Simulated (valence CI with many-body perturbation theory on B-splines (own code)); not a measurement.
**Th⁷⁶⁺: calculated level list**

Calculated by relativistic CI+MBPT: four valence electrons over a frozen Dirac-Fock core [Ne], a basis of 11 s, 11 p, 10 d, 8 f, 5 g, 2 h functions for each j, with the one-electron correlation potential Σ1 (screened to all orders), the two-electron term Σ2, the three-electron term Σ3, Breit, model QED; selected single and double excitations, second order for the rest, scaled by the run's own slope (own B-spline code, finite nucleus).

The last digits are not significant, and no measured levels were compared; by estimate large intervals hold to a few tenths of a per cent, small ones and those within an open d or f shell to about a per cent. Among the levels kept, up to 600 cm⁻¹ of a level comes from second order outside the variational space, and about a tenth of that is noise between levels of different J, which matters for small intervals.

Levels 46 to 90 of 165, with energies above the lowest level, (3s^2 3p1/2^2) J=0. "Leading %" is the weight of the configuration and term that name the level; weights of strongly mixed levels are sums over their largest components and can fall short. In the jj column 3d3/2^4 stands for four electrons in 3d with j = 3/2. Lifetimes count E1, E2, E3, M1 and M2 decay at the calculated energies, and are blank where another channel may lead or the interval is too uncertain; long ones can be off by a factor of two.

| No. | Configuration | Term | J | E (Ry) | Leading % | Lifetime | Leading jj |
| --- | --- | --- | --- | --- | --- | --- | --- |
| 46 | 3s2 3d2 | 3F | 2 | 183.27 | 41 | 24.3 fs | 3s^2 3d3/2^2 (59 %) |
| 47 | 3s2 3d2 | 3P | 0 | 185.65 | 42 | 22.1 fs | 3s^2 3d3/2^2 (65 %) |
| 48 | 3s 3p2 3d | 5D | 4 | 186.33 | 46 | 15.5 ps | 3s 3p1/2 3p3/2 3d5/2 (99 %) |
| 49 | 3s 3p2 3d | 3P | 2 | 188.32 | 34 | 451 fs | 3s 3p1/2 3p3/2 3d5/2 (97 %) |
| 50 | 3s 3p2 3d | 3G | 5 | 188.49 | 63 | 27.4 ps | 3s 3p1/2 3p3/2 3d5/2 (100 %) |
| 51 | 3s 3p2 3d | 3F | 3 | 189.17 | 39 | 816 fs | 3s 3p1/2 3p3/2 3d5/2 (98 %) |
| 52 | 3s 3p2 3d | 3D | 3 | 190.18 | 61 | 447 fs | 3s 3p1/2 3p3/2 3d5/2 (97 %) |
| 53 | 3s 3p2 3d | 3P | 1 | 190.34 | 34 | 763 fs | 3s 3p1/2 3p3/2 3d5/2 (98 %) |
| 54 | 3s 3p2 3d | 3F | 4 | 190.56 | 42 | 727 fs | 3s 3p1/2 3p3/2 3d5/2 (95 %) |
| 55 | 3s 3p2 3d | 1D | 2 | 190.90 | 34 | 278 fs | 3s 3p1/2 3p3/2 3d5/2 (95 %) |
| 56 | 3s 3p2 3d | 3D | 3 | 191.54 | 38 | 103 fs | 3s 3p1/2 3p3/2 3d5/2 (88 %) |
| 57 | 3s 3p2 3d | 3F | 4 | 191.80 | 53 | 166 fs | 3s 3p1/2 3p3/2 3d5/2 (87 %) |
| 58 | 3s 3p2 3d | 3D | 1 | 192.04 | 34 | 239 fs | 3s 3p1/2 3p3/2 3d5/2 (88 %) |
| 59 | 3s 3p 3d2 | 5G° | 2 | 192.22 | 21 | 1.17 ps | 3s 3p1/2 3d3/2^2 (52 %) |
| 60 | 3s 3p2 3d | 3S | 1 | 193.21 | 26 | 352 fs | 3s 3p1/2 3p3/2 3d5/2 (91 %) |
| 61 | 3s 3p2 3d | 3D | 2 | 193.27 | 16 | 240 fs | 3s 3p1/2 3p3/2 3d5/2 (76 %) |
| 62 | 3s 3p2 3d | 1F | 3 | 193.28 | 35 | 102 fs | 3s 3p1/2 3p3/2 3d5/2 (83 %) |
| 63 | 3s 3p2 3d | 3P | 0 | 193.45 | 51 | 314 fs | 3s 3p1/2 3p3/2 3d5/2 (93 %) |
| 64 | 3p3 3d | 3P° | 0 | 193.74 | 49 | 396 fs | 3p1/2^2 3p3/2 3d3/2 (75 %) |
| 65 | 3s 3p2 3d | 3D | 2 | 194.22 | 33 | 60.3 fs | 3s 3p1/2 3p3/2 3d5/2 (98 %) |
| 66 | 3p3 3d | 3F° | 3 | 194.26 | 17 | 330 fs | 3p1/2^2 3p3/2 3d3/2 (63 %) |
| 67 | 3s 3p 3d2 | 5G° | 2 | 194.34 | 33 | 160 fs | 3s 3p1/2 3d3/2^2 (60 %) |
| 68 | 3p3 3d | 3D° | 1 | 194.41 | 32 | 213 fs | 3p1/2^2 3p3/2 3d3/2 (87 %) |
| 69 | 3s 3p 3d2 | 5G° | 3 | 195.79 | 16 | 87.6 fs | 3s 3p1/2 3d3/2^2 (64 %) |
| 70 | 3s2 3d2 | 3F | 3 | 196.84 | 69 | 41.1 fs | 3s^2 3d3/2 3d5/2 (69 %) |
| 71 | 3s2 3d2 | 1G | 4 | 197.67 | 63 | 51.4 fs | 3s^2 3d3/2 3d5/2 (84 %) |
| 72 | 3s2 3d2 | 3P | 2 | 197.76 | 37 | 40.3 fs | 3s^2 3d3/2 3d5/2 (73 %) |
| 73 | 3s2 3d2 | 3P | 1 | 198.18 | 79 | 42.0 fs | 3s^2 3d3/2 3d5/2 (79 %) |
| 74 | 3s 3p 3d2 | 5D° | 0 | 198.57 | 37 | 48.3 fs | 3s 3p1/2 3d3/2^2 (75 %) |
| 75 | 3s 3p 3d2 | 3D° | 1 | 198.66 | 38 | 49.2 fs | 3s 3p1/2 3d3/2^2 (96 %) |
| 76 | 3s 3p 3d2 | 3P° | 1 | 199.33 | 28 | 53.7 fs | 3s 3p1/2 3d3/2^2 (90 %) |
| 77 | 3s 3p 3d2 | 3D° | 2 | 199.57 | 26 | 34.9 fs | 3s 3p1/2 3d3/2^2 (86 %) |
| 78 | 3p3 3d | 3F° | 4 | 208.54 | 38 | 269 fs | 3p1/2^2 3p3/2 3d5/2 (77 %) |
| 79 | 3s 3p 3d2 | 5G° | 3 | 208.76 | 28 | 1.12 ps | 3s 3p1/2 3d3/2 3d5/2 (90 %) |
| 80 | 3s 3p 3d2 | 5D° | 2 | 208.94 | 11 | 418 fs | 3s 3p1/2 3d3/2 3d5/2 (58 %) |
| 81 | 3s 3p 3d2 | 5D° | 1 | 209.76 | 35 | 962 fs | 3s 3p1/2 3d3/2 3d5/2 (95 %) |
| 82 | 3s 3p 3d2 | 5G° | 4 | 209.90 | 36 | 1.02 ps | 3s 3p1/2 3d3/2 3d5/2 (92 %) |
| 83 | 3s 3p 3d2 | 5D° | 2 | 210.17 | 15 | 252 fs | 3s 3p1/2 3d3/2 3d5/2 (53 %) |
| 84 | 3s2 3d2 | 3F | 4 | 210.71 | 73 | 612 fs | 3s^2 3d5/2^2 (97 %) |
| 85 | 3p3 3d | 3D° | 3 | 211.02 | 21 | 266 fs | 3p1/2^2 3p3/2 3d5/2 (65 %) |
| 86 | 3s 3p 3d2 | 3G° | 3 | 211.61 | 42 | 575 fs | 3s 3p1/2 3d3/2 3d5/2 (98 %) |
| 87 | 3s2 3d2 | 1D | 2 | 211.67 | 46 | 541 fs | 3s^2 3d5/2^2 (97 %) |
| 88 | 3s 3p 3d2 | 3G° | 5 | 211.71 | 33 | 1.29 ps | 3s 3p1/2 3d3/2 3d5/2 (99 %) |
| 89 | 3s 3p 3d2 | 3H° | 4 | 211.98 | 47 | 560 fs | 3s 3p1/2 3d3/2 3d5/2 (96 %) |
| 90 | 3p3 3d | 3P° | 1 | 212.16 | 21 | 285 fs | 3p1/2^2 3p3/2 3d5/2 (74 %) |

The run behind this took 3.5 min of wall time on one thread of Arm Neoverse N1. The host was shared with other jobs, which can slow a run.
